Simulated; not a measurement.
Start from `CCCBr` and change one atom or group to get `CCCCS`.

PBE0-D4/def2-TZVP geometries, multiplicity 1. Each molecule was computed in one conformer, which needn't be the lowest.

Scalar relativity is left out up to krypton.

| property | `CCCBr` |
| --- | --- |
| size of the dipole moment (PBE/def2-TZVPP) / D | 2.08 |
| HOMO–LUMO gap (PBE0/def2-TZVPP) / eV | 7.99 |
| LUMO energy (B3LYP/def2-TZVPP) / eV | -0.08 |
| HOMO energy (B3LYP/def2-TZVPP) / eV | -7.53 |
| HOMO–LUMO gap (B3LYP/def2-TZVPP) / eV | 7.45 |
| HOMO–LUMO gap (ωB97M-V/def2-TZVPP) / eV | 12.24 |

Problem. What does the change do to each property? (An estimate is asked.)

Solution. The calculation gave: 
```
                                      property  `CCCCS`  shift
size of the dipole moment (PBE/def2-TZVPP) / D     1.74  -0.34
          HOMO–LUMO gap (PBE0/def2-TZVPP) / eV     7.25  -0.74
           LUMO energy (B3LYP/def2-TZVPP) / eV     0.24   0.32
           HOMO energy (B3LYP/def2-TZVPP) / eV    -6.47   1.06
         HOMO–LUMO gap (B3LYP/def2-TZVPP) / eV     6.71  -0.74
       HOMO–LUMO gap (ωB97M-V/def2-TZVPP) / eV    11.18  -1.06
```

With PBE0 the HOMO rises by 1.08 eV and the LUMO rises by 0.33 eV, so the gap narrows by about 0.75 eV. PBE moves the HOMO by 1.03 eV and ωB97M-V by 1.10 eV. Dipoles are sizes alone; their direction can turn.

B3LYP here is the variant with VWN-RPA as its local correlation; programs differ in this.

Spin–orbit coupling is left out; it splits and shifts lone-pair levels of the heavy atoms by tenths of an eV.

Positive LUMOs are unbound, so they and the gaps depend on the basis.

Wall times of runs on species here (11 to 15 atoms): PBE0-D4/def2-TZVPP single point (2 runs), 3.2 to 4.6 s each; B97M-V/def2-TZVPP single point, 15 s; wB97M-V/def2-TZVPP single point (2 runs), 12 to 18 s each; PBE0-D4/def2-TZVP relaxation (2 runs), 19 to 26 s each; PBE0-D4/def2-TZVP vibrational analysis, 4.7 min. They ran on 4 threads of Arm Neoverse V1 or Arm Neoverse V2. The hosts were shared, so the times are rough. The program was a development build.
